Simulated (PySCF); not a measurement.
Job file and geometry (Å, from GFN2-xTB) of an NMR shielding run on `C(C#[C][GeH2][C@@H](C)C#N)#N`, C₆H₆GeN₂, GIAO PBE0/pcSseg-1 NMR shielding, non-relativistic, gas phase (PySCF 2.14.0, density-fitted response routines); density fitting, a coarse starting grid and PySCF grid level 2 are the driver's defaults:

```
$ OMP_NUM_THREADS=1 python probes_run.py task.json out

{"job": {"kind": "nmr", "xc": "PBE0", "basis": "pcSseg-1"}, "charge": 0, "multiplicity": 1}
C     -1.556723    -1.049836     0.773089
C     -1.528043     0.206487    -0.098038
C     -1.429493     1.390141     0.705873
N     -1.318109     2.332648     1.344697
Ge     0.036753     0.210510    -1.356859
C      1.634732     0.145037    -0.333993
C      2.641644     0.106288     0.342390
C      3.785496     0.052607     1.084570
N      4.750743    -0.001036     1.705384
H     -1.609769    -1.940076     0.146591
H     -0.657350    -1.109381     1.385294
H     -2.421346    -1.038076     1.435280
H     -2.446764     0.276591    -0.690842
H      0.017553    -1.025145    -2.212772
H      0.096261     1.451231    -2.195026
```

Task: What does the program print?

Result: 
```
coarse grid: 63568 points
cycle   1  E = -2417.5972106001  dE =  5.993e-01  |g| = 1.033e+00  |ddm| = 4.139e+00
cycle   2  E = -2417.3218741302  dE =  2.753e-01  |g| = 1.501e+00  |ddm| = 2.071e+00
cycle   3  E = -2417.6750960981  dE = -3.532e-01  |g| = 4.831e-01  |ddm| = 1.540e+00
cycle   4  E = -2417.7238745993  dE = -4.878e-02  |g| = 9.239e-02  |ddm| = 3.879e-01
cycle   5  E = -2417.7248598801  dE = -9.853e-04  |g| = 4.979e-02  |ddm| = 1.040e-01
cycle   6  E = -2417.7254876606  dE = -6.278e-04  |g| = 7.760e-03  |ddm| = 3.922e-02
cycle   7  E = -2417.7254997859  dE = -1.213e-05  |g| = 1.692e-03  |ddm| = 7.406e-03
cycle   8  E = -2417.7255004416  dE = -6.556e-07  |g| = 4.404e-04  |ddm| = 1.928e-03
final grid: 134504 points
cycle   9  E = -2417.7255999135  dE = -5.925e-10  |g| = 6.925e-04  |ddm| = 2.783e-03
cycle  10  E = -2417.7255995441  dE =  3.694e-07  |g| = 1.447e-03  |ddm| = 1.473e-03
cycle  11  E = -2417.7256000113  dE = -4.672e-07  |g| = 2.278e-04  |ddm| = 1.107e-03
cycle  12  E = -2417.7256000242  dE = -1.290e-08  |g| = 2.262e-05  |ddm| = 1.965e-04
cycle  13  E = -2417.7256000243  dE = -7.276e-11  |g| = 1.429e-05  |ddm| = 2.945e-05
converged SCF energy = -2417.7256000243

GIAO shielding tensors (ppm)
atom      isotropic    diamagn.    paramagn.     s11        s22        s33       span
  0 C      170.118     246.293     -76.175    157.888    165.451    187.016     29.128
  1 C      175.435     252.418     -76.984    170.368    175.958    179.978      9.611
  2 C       62.347     260.544    -198.197    -57.200    -50.726    294.968    352.167
  3 N      -34.284     340.289    -374.574   -201.774   -188.552    287.473    489.247
  4 Ge    1494.741    2754.668   -1259.927   1432.839   1461.435   1589.948    157.109
  5 C       98.612     265.899    -167.288     -1.397      2.155    295.077    296.474
  6 C       95.489     246.919    -151.430      9.286     11.918    265.262    255.976
  7 C       75.935     266.353    -190.417    -30.856    -30.762    289.424    320.279
  8 N      -41.034     342.243    -383.277   -227.272   -222.199    326.368    553.641
  9 H       30.466      29.450       1.016     25.466     28.381     37.550     12.085
 10 H       29.954      30.370      -0.416     25.096     29.974     34.793      9.697
 11 H       29.835      27.852       1.982     24.901     27.138     37.464     12.562
 12 H       29.630      29.025       0.605     25.903     26.485     36.503     10.601
 13 H       27.278      28.079      -0.801     20.740     22.035     39.059     18.319
 14 H       27.049      27.670      -0.621     20.407     21.842     38.898     18.492
```

Relativistic effects, spin–orbit coupling among them, are left out; they matter for Ge and for the light atoms bonded to it.

Size and cost of the density-fitted run: 207 basis functions, 70 s wall time on 1 thread of an Arm Neoverse N1, shared host; peak memory 0.86 GiB.
